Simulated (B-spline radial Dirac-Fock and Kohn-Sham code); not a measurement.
## Photoemission from Ts at 3680 eV, detector at θ = 60°, φ = 180°

System: the free tennessine atom, configuration [Rn] 5f14 6d10 7s2 7p5 (predicted ground configuration). The computed values come from a B-spline atomic structure program: Dirac-Hartree-Slater photoionisation with a Latter tail; cross sections with all multipoles, angular parameters from the dipole term and its interference with E2. Thresholds are orbital energies of the model. For linearly polarised light dσ/dΩ = σ/(4π) [1 + β P₂(cos θ) + (δ + γ cos²θ) sin θ cos φ], with θ from the polarisation vector and φ the angle between the beam and the projection of the electron momentum on the plane normal to the polarisation. The dipole factor is 1 + βP₂ and the non-dipole term is the rest of the bracket. Open shells are filled statistically over j.

```
subshell  threshold (eV)  σ (kb)      β      γ       δ  dipole factor  non-dipole term  dσ/dΩ (kb/sr)
      4s          3621.2    8.89   0.02   0.55   0.056          0.998           -0.168          0.587
   4p1/2          3371.8    4.18  -0.36  -0.46   0.454          1.045           -0.294          0.250
   4p3/2          2368.2    44.0   0.67   0.47   0.058          0.916           -0.151           2.68
   4d3/2          1965.0    64.0   0.65   0.08   0.024          0.919           -0.038           4.49
   4d5/2          1811.0    92.9   1.16   0.02   0.011          0.855           -0.013           6.23
   4f5/2          1282.8    87.3   1.02   0.11   0.084          0.872           -0.096           5.39
   4f7/2          1236.5     107   1.03   0.14   0.088          0.871           -0.107           6.50
      5s           999.2    3.54   0.49   1.09   0.013          0.939           -0.248          0.195
   5p1/2           882.1    2.36   0.95   1.60  -0.103          0.881           -0.258          0.117
   5p3/2           583.6    14.4   1.08   0.32  -0.015          0.865           -0.056          0.929
   5d3/2           408.6    17.0   1.02  -0.01   0.003          0.873           -0.001           1.18
   5d5/2           367.6    24.0   1.41  -0.03   0.005          0.824           +0.002           1.57
   5f5/2           156.8    15.8   1.16   0.27   0.084          0.854           -0.131          0.912
   5f7/2           147.3    19.3   1.15   0.30   0.086          0.856           -0.140           1.10
      6s           213.8    1.02   0.59   1.09   0.006          0.926           -0.241         0.0559
   6p1/2           167.7   0.686   1.13   1.38  -0.102          0.859           -0.211         0.0353
   6p3/2           96.38    3.36   1.15   0.27  -0.020          0.856           -0.042          0.218
   6d3/2           39.89    2.87   1.08  -0.02   0.004          0.865            0.000          0.197
   6d5/2           33.14    3.83   1.45  -0.03   0.006          0.819            0.000          0.250
      7s           27.54   0.188   0.62   1.08   0.005          0.923           -0.238         0.0102
   7p1/2           15.50  0.0840   1.16   1.33  -0.100          0.854           -0.202        0.00436
   7p3/2            6.77   0.273   1.16   0.27  -0.021          0.855           -0.039         0.0177
```
